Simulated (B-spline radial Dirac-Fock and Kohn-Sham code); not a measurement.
# Th⁺: non-radiative channels of the 2s vacancy

System: the Th⁺ ion, [Rn] 6d1 7s2, inside a Watson sphere of charge -1 and radius 2.4 Å (a model of the Madelung potential; inside it an electron's potential energy is raised by 6.0 eV).

Level of theory: one-electron (LDA, Dirac) transition rates at Dirac-Fock energies; a B-spline atomic structure program. Kinetic energies are configuration averages from the vacuum level; the two-hole energies are estimated from single-hole states.

```
transition  kinetic energy (eV)  width (meV)  share (%)
   L1-L2N4                 5.30         80.7        0.6
   L1-L2N5                43.59         95.7        0.7
   L1-L2N6                386.8          203        1.5
   L1-L2N7                396.7          271        2.0
   L1-L2O1                448.5         78.1        0.6
   L1-L3M4                539.1         3440       25.5
   L1-L3M5                708.4         4260       31.6
   L1-L3N1               2776.6          252        1.9
   L1-L3N2               2933.3          102        0.8
   L1-L3N3               3143.7          126        0.9
   L1-L3N4               3396.9          500        3.7
   L1-L3N5               3437.3          595        4.4
   L1-L3N6               3778.8          352        2.6
   L1-L3N7               3788.8          426        3.2
   L1-L3O4               4050.6         89.9        0.7
   L1-L3O5               4058.3          105        0.8
   L1-M1M1               9990.7         77.1        0.6
   L1-M1M2              10358.1          161        1.2
   L1-M1M3              11148.3          239        1.8
   L1-M1M4              11691.9          179        1.3
   L1-M1M5              11852.4          217        1.6
   L1-M2M5              12199.7         86.3        0.6
   L1-M4M5              13540.1          298        2.2
   L1-M5M5              13702.4         77.5        0.6
```

Coster-Kronig rates are the weakest part of this model and often come out 1.5 to 2.5 times too large. The listed channels hold 91 % of the non-radiative rate. Summed by principal shells, of 13.5 eV in all: LLM 57.1 %, LLN 22.2 %, LMM 10.3 %, LMN 4.4 %, LLO 3.8 %, LMO 0.8 %.

Values without a named source are computed, but for edge energies of neutral atoms, which are taken from tables.
